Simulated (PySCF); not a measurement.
Electrostatic solvation of a mixed set.

All values: PBE0/pcSseg-1 (PySCF, non-relativistic), each on one gas-phase PBE0-D3(BJ)/def2-SVP geometry that isn't relaxed in the solvent. The solvent is an IEF-PCM continuum (cavity from Bondi-type radii × 1.2). Only the electrostatic response of the medium enters.

Question: Order them by E(solvent) − E(gas) in chloroform (ε = 4.711), most negative first (kJ/mol).
A. `CC#[O+]` (acetyl cation)
B. `[CH3:1][CH:2]([CH3:3])[AlH-:4]1[Cl+:5][AlH2-:6][Cl+:7]1` with C1–C2–Al4–Cl5 -175°
C. `[CH3:1][P:2]1[CH2:3][CH2:4][SiH:5]([F:6])[CH2:7][CH2:8]1` with C1–P2–C3–C4 -170°, P2–C3–C4–Si5 64°, C3–C4–Si5–F6 -169°, C4–Si5–C7–C8 49°
D. `[F:1][c:2]1[cH:3][cH:4][cH:5][c:6]([CH2:7][SiH3:8])[cH:9]1` with C5–C6–C7–Si8 -92°

Answer: A (-230.8), C (-13.5), B (-11.5), D (-10.3).

| SMILES | charge | ΔE (kJ/mol) | polarisation term (kJ/mol) | HOMO shift (eV) | dipole gas (D) | dipole solvent (D) | atoms |
| --- | --- | --- | --- | --- | --- | --- | --- |
| CC#[O+] | 1 | -230.8 | -231.9 | +4.64 | – | – | 6 |
| CP1CC[SiH](F)CC1 | 0 | -13.5 | -14.9 | +0.05 | 2.42 | 2.91 | 20 |
| C[CH](C)[AlH-]1[Cl+][AlH2-][Cl+]1 | 0 | -11.5 | -12.2 | +0.22 | 0.93 | 1.03 | 17 |
| Fc1cccc(C[SiH3])c1 | 0 | -10.3 | -11.3 | +0.04 | 1.63 | 2.02 | 18 |

The ion comes first with 230.8 kJ/mol, the neutral species gain 13.5 at most. The polarisation term is half the interaction of the solute with the induced surface charges. No dipole is given for ions, as it depends on the origin.

Timing: 8 timed runs behind this (PBE0/pcSseg-1 NMR shielding; inputs of 6 to 20 atoms) took 3.3 s to 1.8 min of wall time each (median 37 s), on one thread of Arm Neoverse V1 or Intel Xeon at 2.5 GHz (where recorded). Some hosts were shared with other jobs, which can slow a run.
